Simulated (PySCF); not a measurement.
Job file and geometry (Å, from GFN2-xTB) of an NMR shielding run on SMILES CCC(C)(C)CB(C)C, C₈H₁₉B, GIAO PBE0/pcSseg-1 NMR shielding, non-relativistic, gas phase in PySCF 2.14.0, density-fitted response routines; density fitting, a coarse starting grid and PySCF grid level 2 are the driver's defaults:

```
$ OMP_NUM_THREADS=1 python probes_run.py task.json out

{"job": {"kind": "nmr", "xc": "PBE0", "basis": "pcSseg-1"}, "charge": 0, "multiplicity": 1}
C     -2.052914     0.898374     1.373305
C     -1.423013    -0.368367     0.803424
C     -0.798125    -0.235139    -0.596376
C     -1.847618     0.253235    -1.600621
C     -0.320265    -1.625116    -1.030136
C      0.404071     0.740059    -0.609907
B      1.682201     0.287042     0.219590
C      1.789574     0.484425     1.782131
C      2.932673    -0.294295    -0.549021
H     -2.882146     1.238280     0.758594
H     -2.436653     0.696469     2.371327
H     -1.325913     1.702438     1.449433
H     -2.195255    -1.141304     0.754657
H     -0.654751    -0.720961     1.492675
H     -2.118118     1.288920    -1.412321
H     -2.747799    -0.356099    -1.541606
H     -1.458965     0.186796    -2.614788
H      0.382339    -2.029013    -0.304739
H      0.175872    -1.574337    -1.996653
H     -1.161583    -2.310749    -1.115414
H      0.673006     0.882594    -1.659899
H      0.045798     1.707207    -0.250637
H      2.724962     0.975647     2.048546
H      0.978329     1.052355     2.229429
H      1.821036    -0.485244     2.280065
H      2.669837    -0.865093    -1.436742
H      3.586621    -0.906165     0.068795
H      3.535899     0.545397    -0.898899
```

Question: Write the output of this run.

Answer: 
```
coarse grid: 21560 points
cycle   1  E = -340.5201960461  dE =  5.919e-01  |g| = 6.310e-01  |ddm| = 4.387e+00
cycle   2  E = -340.4993015656  dE =  2.089e-02  |g| = 6.973e-01  |ddm| = 1.242e+00
cycle   3  E = -340.6282033918  dE = -1.289e-01  |g| = 4.938e-02  |ddm| = 7.097e-01
cycle   4  E = -340.6286018809  dE = -3.985e-04  |g| = 2.881e-02  |ddm| = 8.389e-02
cycle   5  E = -340.6288007827  dE = -1.989e-04  |g| = 3.668e-03  |ddm| = 2.897e-02
cycle   6  E = -340.6288038408  dE = -3.058e-06  |g| = 9.284e-04  |ddm| = 4.486e-03
final grid: 202944 points
cycle   7  E = -340.6834728191  dE = -1.203e-04  |g| = 1.215e-02  |ddm| = 5.921e-02
cycle   8  E = -340.6834625778  dE =  1.024e-05  |g| = 1.368e-02  |ddm| = 2.363e-02
cycle   9  E = -340.6835111383  dE = -4.856e-05  |g| = 1.023e-03  |ddm| = 1.325e-02
cycle  10  E = -340.6835113590  dE = -2.207e-07  |g| = 3.859e-04  |ddm| = 1.585e-03
cycle  11  E = -340.6835113939  dE = -3.490e-08  |g| = 6.107e-05  |ddm| = 3.395e-04
cycle  12  E = -340.6835113948  dE = -8.441e-10  |g| = 1.603e-05  |ddm| = 8.194e-05
converged SCF energy = -340.6835113948

GIAO shielding tensors (ppm)
atom      isotropic    diamagn.    paramagn.     s11        s22        s33       span
  0 C      175.604     247.950     -72.346    169.232    171.768    185.811     16.579
  1 C      148.482     249.816    -101.335    135.556    140.293    169.597     34.041
  2 C      149.168     245.466     -96.298    143.050    150.999    153.456     10.406
  3 C      153.366     248.779     -95.413    130.462    143.953    185.682     55.220
  4 C      150.370     250.539    -100.169    132.223    138.777    180.110     47.887
  5 C      145.378     252.906    -107.528    116.904    152.423    166.806     49.902
  6 B        8.337     188.175    -179.838    -50.115    -46.228    121.355    171.470
  7 C      170.395     253.787     -83.392    150.559    175.538    185.089     34.530
  8 C      167.652     253.122     -85.469    147.918    170.186    184.853     36.936
  9 H       30.664      31.030      -0.366     25.413     29.995     36.585     11.172
 10 H       30.638      29.204       1.434     26.109     27.370     38.436     12.327
 11 H       30.361      32.646      -2.285     25.821     30.029     35.233      9.412
 12 H       30.575      34.130      -3.555     25.744     30.375     35.607      9.863
 13 H       30.284      35.392      -5.107     27.195     29.012     34.646      7.450
 14 H       30.349      32.584      -2.235     26.246     29.255     35.545      9.299
 15 H       31.074      32.217      -1.142     27.179     28.243     37.801     10.622
 16 H       30.746      32.050      -1.305     26.973     28.850     36.414      9.441
 17 H       31.253      33.823      -2.569     27.534     30.123     36.103      8.569
 18 H       30.472      33.373      -2.901     26.858     28.609     35.949      9.091
 19 H       30.765      32.891      -2.126     27.123     28.358     36.815      9.692
 20 H       30.439      35.659      -5.219     26.992     29.848     34.478      7.485
 21 H       30.046      35.386      -5.339     27.196     29.618     33.326      6.130
 22 H       30.752      29.704       1.048     26.414     29.193     36.648     10.234
 23 H       30.636      33.679      -3.043     25.682     31.644     34.581      8.899
 24 H       30.967      31.581      -0.614     27.620     29.990     35.290      7.670
 25 H       30.610      32.669      -2.059     26.704     31.052     34.075      7.372
 26 H       30.689      30.390       0.299     27.194     29.514     35.360      8.167
 27 H       31.185      29.564       1.621     27.151     29.278     37.126      9.975
```

Size and cost of the density-fitted run: 248 basis functions, 110 s wall time on 1 thread of an Arm Neoverse N1, shared host; peak memory 1.2 GiB.
